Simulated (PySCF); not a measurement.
Al2(mu-OH)2(H)4 (Al2H6O2), SMILES [OH][AlH2].[OH][AlH2] (of the two monomers; the molecule is their bridged dimer), neutral, multiplicity 1.

The structure is a stationary point at PBE0-D3(BJ)/def2-SVP. A frequency run showed that this geometry is not a minimum. The isomer is the one that the SMILES or the coordinates give; other isomers of the formula were not compared.

Method: PBE0-D3(BJ)/def2-SVP (PySCF).

Frequencies are harmonic and unscaled.

Computed vibrational spectrum:
| mode | ν (cm⁻¹) | IR (km/mol) | Raman (Å⁴/amu) | depolarisation | moving atoms (share of kinetic energy) |
|---|---|---|---|---|---|
| 1 | 227i | 0.0 | 8.7 | 0.75 | H 93 % |
| 2 | 109 | 8.9 | 0.0 | – | O 50 %, H 33 %, Al 17 % |
| 3 | 198 | 192.4 | 0.0 | – | H 95 % |
| 4 | 382 | 0.0 | 3.4 | 0.22 | Al 72 %, O 19 %, H 9 % |
| 5 | 401 | 0.0 | 0.0 | – | H 100 % |
| 6 | 463 | 0.0 | 15.6 | 0.75 | H 79 %, O 21 % |
| 7 | 488 | 0.0 | 1.5 | 0.75 | O 51 %, Al 38 %, H 11 % |
| 8 | 522 | 7.8 | 0.0 | – | O 50 %, H 32 %, Al 19 % |
| 9 | 523 | 0.0 | 11.0 | 0.75 | H 85 %, Al 15 % |
| 10 | 600 | 144.7 | 0.0 | – | O 44 %, Al 34 %, H 21 % |
| 11 | 604 | 292.1 | 0.0 | – | H 71 %, O 15 %, Al 14 % |
| 12 | 638 | 0.0 | 26.2 | 0.75 | H 92 % |
| 13 | 647 | 0.0 | 6.3 | 0.09 | O 75 %, Al 19 % |
| 14 | 770 | 643.3 | 0.0 | – | H 68 %, Al 23 %, O 10 % |
| 15 | 778 | 363.2 | 0.0 | – | H 96 % |
| 16 | 809 | 0.0 | 27.2 | 0.75 | H 93 % |
| 17 | 861 | 0.0 | 1.6 | 0.75 | H 81 %, O 17 % |
| 18 | 882 | 599.0 | 0.0 | – | H 78 %, O 18 % |
| 19 | 1926 | 0.0 | 77.3 | 0.75 | H 95 % |
| 20 | 1929 | 249.0 | 0.0 | – | H 99 % |
| 21 | 1930 | 631.1 | 0.0 | – | H 95 % |
| 22 | 1940 | 0.0 | 434.1 | 0.08 | H 98 % |
| 23 | 3977 | 0.0 | 145.5 | 0.23 | H 94 % |
| 24 | 3979 | 357.6 | 0.0 | – | H 94 % |
